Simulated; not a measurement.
fac-V(H2O)3(CN)3 (C₃H₆N₃O₃V), relaxed as a triplet with UKS PBE-D4/def2-SVP, starting from the GFN2-xTB geometry. Force threshold 0.03 eV/Å.

Start:

```xyz
16

V    -0.007    0.241   -0.156
O    -1.983   -0.876    0.736
H    -2.552   -1.228    0.040
H    -2.528   -0.267    1.250
C     1.623    1.053   -0.802
N     2.734    1.271   -1.012
O     0.912   -1.879   -0.936
H     1.863   -1.832   -1.092
H     0.511   -2.148   -1.772
C    -0.777    1.863    0.557
N    -1.289    2.622    1.255
O     1.154    0.029    1.977
H     0.766    0.584    2.663
H     2.080    0.294    1.903
C    -0.945    0.290   -1.845
N    -1.563   -0.016   -2.766
```

Question: Estimate the energy that the relaxation releases and the steps that it takes.

Answer: 97.0 kJ/mol, in 6 steps; 14 s on 4 threads of Intel Xeon 6975P-C on a shared host. No frequencies were taken in this run, so the end may be a saddle point.

Question: Does the start keep its bonding and symmetry?

Answer: By distances, no bond broke or formed. The bond that changes most is V1–O2, from 2.44 to 2.17 Å (atoms count from 1). Point group C3 at the start, C3v at the end, both within 0.05 Å; within 0.015 Å the end is C3.

Question: Predict the relaxed structure.

Answer: 
```xyz
16

V    -0.0062    0.2014   -0.1313
O    -1.7108   -0.8636    0.6833
H    -2.2854   -1.0546   -0.0893
H    -2.2049   -0.1866    1.1948
C     1.8137    0.9174   -0.7201
N     2.9559    1.1357   -0.9347
O     0.8091   -1.7139   -0.7396
H     1.7363   -1.5254   -1.0012
H     0.3533   -1.9205   -1.5844
C    -0.8618    1.8149    0.7827
N    -1.3912    2.5904    1.5016
O     0.9833   -0.0651    1.7800
H     0.6093    0.6326    2.3606
H     1.9098    0.2186    1.6216
C    -1.0382    0.0669   -1.8885
N    -1.6723   -0.2483   -2.8356
```
Bond lengths: 3 × O–V 2.17 Å; 3 × C–N 1.18 Å; 3 × C–V 2.04 Å; 6 × H–O 0.98 Å.
